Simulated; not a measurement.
Compare A (`C[CH2][Zn][F]`) with its isomer B (`C[CH](F)[ZnH]`).

Program: an electronic-structure code. Geometries: PBE0-D4/def2-TZVP. ΔE: electronic, gas phase. CBS: MP2 limit from def2 TZ/QZ plus the TZ coupled-cluster correction, frozen cores. DFT in def2-TZVPP. B3LYP here is the variant with VWN-RPA as its local correlation; programs differ in this. Scalar relativity is left out up to krypton. One conformer a species, not always the lowest.

Problem. Which is lower in electronic energy at CCSD(T)/CBS, and by how much? (Best estimate.)

Solution. Computed: A, by 45.1 kcal/mol.

Problem. Give E(B) − E(A) in kcal/mol with ωB97M-V, PBE0-D4, HF/def2-TZVPP, MP2/def2-TZVPP, CCSD(T)/def2-TZVPP, B3LYP, CCSD/def2-TZVPP. (Best estimate.)

Solution. The calculation gave: ωB97M-V 41.1, PBE0-D4 41.3, HF/def2-TZVPP 41.9, MP2/def2-TZVPP 46.2, CCSD(T)/def2-TZVPP 43.0, B3LYP 41.7, CCSD/def2-TZVPP 43.1. None reverses the order clearly.

Largest T1 diagnostic: 0.015.

In def2-TZVPP, CCSD(T) changes the Hartree–Fock value by +1.0 kcal/mol (the triples alone add −0.2 kcal/mol) and MP2 by +4.3 kcal/mol.

Wall-clock times of runs on species here (9 atoms): PBE0-D4/def2-TZVPP single point (2 runs), 2.6 to 2.8 s each; PBE0-D4/def2-TZVP vibrational analysis, 99 s. They ran on 4 threads of AMD EPYC 7R43 or Arm Neoverse V1. The hosts were shared, and the program was a development build.
